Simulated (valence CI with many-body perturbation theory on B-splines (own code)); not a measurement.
**Rn⁸⁰⁺: calculated level list**

Calculated by configuration interaction combined with many-body perturbation theory (CI+MBPT): four valence electrons over a frozen Dirac-Fock core [He], radial functions for each j: 9 s, 9 p, 8 d, 6 f, 3 g, 1 h, with the one-electron correlation potential Σ1, the two-electron term Σ2, the three-electron term Σ3, Breit, model QED; selected CI, second order for the rest, scaled by the run's own slope (own B-spline code, finite nucleus).

The last digits are not significant, and no measured levels were compared; by estimate large intervals hold to a few tenths of a per cent, small ones and those within an open d or f shell to about a per cent.

Levels 1 to 40 of 40, with energies above the lowest level, (2s^2 2p1/2^2) J=0. "Leading %" is the weight of the configuration and term that name the level; weights of strongly mixed levels are sums over their largest components and can fall short, so below about 35 % the name and the second component can differ from the true leading terms, or belong to a minority configuration. In the jj column 3d3/2^4 stands for four electrons in 3d with j = 3/2. Lifetimes count E1, E2, E3, M1 and M2 decay at the calculated energies, and are blank where another channel may lead or the interval is too uncertain; long ones can be off by a factor of two.

| No. | Configuration | Term | J | E (eV) | Leading % | Leading jj | g | Lifetime |
| --- | --- | --- | --- | --- | --- | --- | --- | --- |
| 1 | 2s2.2p2 | 3P | 0 | 0 | 68 | 2s^2 2p1/2^2 (100 %) |  |  |
| 2 | 2s2.2p2 | 3P | 1 | 2870 | 100 | 2s^2 2p1/2 2p3/2 (100 %) | 1.457 | 7.18 ps |
| 3 | 2s2.2p2 | 1D | 2 | 2888 | 66 | 2s^2 2p1/2 2p3/2 (100 %) | 1.115 | 698 ps |
| 4 | 2s.2p3 | 3P° | 2 | 3261 | 49 | 2s 2p1/2^2 2p3/2 (100 %) | 1.464 | 20.0 ps |
| 5 | 2s.2p3 | 1P° | 1 | 3369 | 32 | 2s 2p1/2^2 2p3/2 (100 %) | 1.109 | 17.2 fs |
| 6 | 2s2.2p2 | 3P | 2 | 5796 | 65 | 2s^2 2p3/2^2 (99 %) | 1.280 | 1.92 ps |
| 7 | 2s2.2p2 | 1S | 0 | 5875 | 67 | 2s^2 2p3/2^2 (99 %) |  | 1.79 ps |
| 8 | 2s.2p3 | 5S° | 2 | 6098 | 51 | 2s 2p1/2 2p3/2^2 (100 %) | 1.535 | 71.3 fs |
| 9 | 2s.2p3 | 3D° | 3 | 6145 | 100 | 2s 2p1/2 2p3/2^2 (100 %) | 1.277 | 75.4 fs |
| 10 | 2s.2p3 | 3P° | 0 | 6230 | 100 | 2s 2p1/2 2p3/2^2 (100 %) |  | 22.3 fs |
| 11 | 2s.2p3 | 3S° | 1 | 6257 | 54 | 2s 2p1/2 2p3/2^2 (100 %) | 1.291 | 11.2 fs |
| 12 | 2s.2p3 | 1D° | 2 | 6264 | 74 | 2s 2p1/2 2p3/2^2 (100 %) | 1.029 | 11.5 fs |
| 13 | 2s.2p3 | 3P° | 1 | 6270 | 65 | 2s 2p1/2 2p3/2^2 (100 %) | 1.268 | 20.7 fs |
| 14 | 2p4 | 3P | 2 | 6677 | 67 | 2p1/2^2 2p3/2^2 (99 %) | 1.288 | 11.8 fs |
| 15 | 2p4 | 1S | 0 | 6758 | 65 | 2p1/2^2 2p3/2^2 (99 %) |  | 11.0 fs |
| 16 | 2s.2p3 | 3P° | 2 | 9098 | 51 | 2s 2p3/2^3 (100 %) | 1.430 | 23.1 fs |
| 17 | 2s.2p3 | 1P° | 1 | 9205 | 35 | 2s 2p3/2^3 (100 %) | 1.134 | 9.44 fs |
| 18 | 2p4 | 3P | 1 | 9572 | 100 | 2p1/2 2p3/2^3 (100 %) | 1.457 | 7.62 fs |
| 19 | 2p4 | 1D | 2 | 9590 | 68 | 2p1/2 2p3/2^3 (100 %) | 1.108 | 7.77 fs |
| 20 | 2p4 | 3P | 0 | 12536 | 66 | 2p3/2^4 (100 %) |  | 5.74 fs |
| 21 | 2s2.2p.3s | 3P° | 0 | 14957 | 100 | 2s^2 2p1/2 3s (100 %) |  | 1.97 fs |
| 22 | 2s2.2p.3s | 3P° | 1 | 14960 | 67 | 2s^2 2p1/2 3s (100 %) | 1.285 | 1.66 fs |
| 23 | 2s2.2p.3p | 3D | 1 | 15069 | 74 | 2s^2 2p1/2 3p1/2 (100 %) | 0.617 | 120 fs |
| 24 | 2s2.2p.3p | 3P | 0 | 15133 | 67 | 2s^2 2p1/2 3p1/2 (99 %) |  | 70.4 fs |
| 25 | 2s.2p2.3s | 5P | 1 | 15320 | 40 | 2s 2p1/2^2 3s (100 %) | 1.974 | 1.97 fs |
| 26 | 2s.2p2.3s | 3P | 0 | 15369 | 67 | 2s 2p1/2^2 3s (99 %) |  | 2.09 fs |
| 27 | 2s.2p2.3p | 3P° | 1 | 15443 | 33 | 2s 2p1/2^2 3p1/2 (100 %) | 1.307 | 971 as |
| 28 | 2s.2p2.3p | 3P° | 0 | 15445 | 54 | 2s 2p1/2^2 3p1/2 (100 %) |  | 88.6 fs |
| 29 | 2s2.2p.3p | 3D | 2 | 15946 | 51 | 2s^2 2p1/2 3p3/2 (100 %) | 1.134 | 64.4 fs |
| 30 | 2s2.2p.3p | 3P | 1 | 15947 | 49 | 2s^2 2p1/2 3p3/2 (100 %) | 1.492 | 83.6 fs |
| 31 | 2s2.2p.3d | 3F° | 2 | 16024 | 75 | 2s^2 2p1/2 3d3/2 (100 %) | 0.731 | 2.01 fs |
| 32 | 2s2.2p.3d | 3D° | 1 | 16052 | 50 | 2s^2 2p1/2 3d3/2 (100 %) | 0.823 | 231 as |
| 33 | 2s2.2p.3d | 3P° | 2 | 16249 | 45 | 2s^2 2p1/2 3d5/2 (95 %) | 1.287 | 362 as |
| 34 | 2s2.2p.3d | 3F° | 3 | 16255 | 45 | 2s^2 2p1/2 3d5/2 (100 %) | 1.083 | 351 as |
| 35 | 2s.2p2.3p | 3P° | 2 | 16313 | 36 | 2s 2p1/2^2 3p3/2 (95 %) | 1.469 | 5.91 fs |
| 36 | 2s.2p2.3p | 3D° | 1 | 16318 | 29 | 2s 2p1/2^2 3p3/2 (100 %) | 1.145 | 1.11 fs |
| 37 | 2s.2p2.3d | 3D | 1 | 16389 | 48 | 2s 2p1/2^2 3d3/2 (100 %) | 0.477 | 2.16 fs |
| 38 | 2s.2p2.3d | 3D | 2 | 16395 | 30 | 2s 2p1/2^2 3d3/2 (100 %) | 1.086 | 1.88 fs |
| 39 | 2s.2p2.3d | 3D | 3 | 16610 | 39 | 2s 2p1/2^2 3d5/2 (100 %) | 1.313 | 351 as |
| 40 | 2s.2p2.3d | 3D | 2 | 16630 | 26 | 2s 2p1/2^2 3d5/2 (100 %) | 1.039 | 355 as |

The ionisation energy to 2s2.2p 2P°_1/2 of the next ion comes out as 26315 eV (NIST: 26310 ± 150 eV (theoretical)). All 40 levels together are meant to be complete up to 16665 eV.

The calculation behind this took 19 s of wall time on one thread of AMD EPYC 7R43 (Zen 3). The host was shared with other jobs.
